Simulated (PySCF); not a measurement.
(H2Al-mu-SeMe)2, C2H10Al2Se2.
Bonds: Al1–Se4, Al1–Se9, Se4–C5, Se4–Al6, Al6–Se9, Se9–C10. Hydrogens: H2, H3 on Al1; H11, H12, H13 on C5; H7, H8 on Al6; H14, H15, H16 on C10.

The closed-shell ground state was solved at several levels (PySCF, density fitting, gas phase). One conformer (not necessarily the lowest) at the PBE0-D3(BJ)/def2-SVP geometry, without solvent, vibrations or thermal averaging. The calculation is non-relativistic and has no spin–orbit coupling, an omission that weighs most on selenium.

```json
{"level": "PBE0/def2-SVPD", "basis functions": "250", "HOMO (eV)": "-7.54", "LUMO (eV)": "-0.69", "gap (eV)": "6.85", "dipole (D)": "3.20"}
{"level": "B3LYP/pcSseg-1 (pcSseg-2 on Al)", "basis functions": "252", "HOMO (eV)": "-7.37", "LUMO (eV)": "-0.81", "gap (eV)": "6.56", "dipole (D)": "3.19"}
{"level": "PBE0/pcSseg-1 (pcSseg-2 on Al)", "basis functions": "252", "HOMO (eV)": "-7.61", "LUMO (eV)": "-0.66", "gap (eV)": "6.95", "dipole (D)": "3.32"}
```

**Question.** What might PBE/pcSseg-1 (pcSseg-2 on Al) (252 basis functions) give for the same quantities?

**Answer.** HOMO -6.51 eV, LUMO -1.50 eV, gap 5.01 eV, dipole 3.20 D.

**Question.** Over all these levels, which gives the widest orbital gap and which the narrowest?

**Answer.** PBE0/pcSseg-1 (pcSseg-2 on Al) (global hybrid, 25 % exact exchange) has the widest, 6.95 eV, and PBE/pcSseg-1 (pcSseg-2 on Al) (GGA) the narrowest, 5.01 eV. The two share the basis. From the narrowest to the widest the HOMO moves by -1.10 eV and the LUMO by +0.84 eV.

**Question.** In the pcSseg-1 (pcSseg-2 on Al) basis, how does the gap go with the fixed share of exact exchange?

**Answer.** PBE (0 %) 5.01 eV; B3LYP (20 %) 6.56 eV; PBE0 (25 %) 6.95 eV. Each rise in the share widens the gap here.

**Question.** How far do the dipole and the HOMO energy spread over the levels?

**Answer.** The dipole runs from 3.19 to 3.32 D (mean 3.23 D) and the HOMO from -7.61 to -6.51 eV.

Wall time of the runs with 16 atoms in the input: PBE/pcSseg-1 Al:pcSseg-2 NMR shielding, 67 s; B3LYP/pcSseg-1 Al:pcSseg-2 NMR shielding, 71 s; PBE0/pcSseg-1 Al:pcSseg-2 NMR shielding, 72 s; TDDFT PBE0/def2-SVPD, 2 min. They ran on one thread of Arm Neoverse V1. This isn't a like-for-like benchmark. The hosts were shared, so the times are rough.
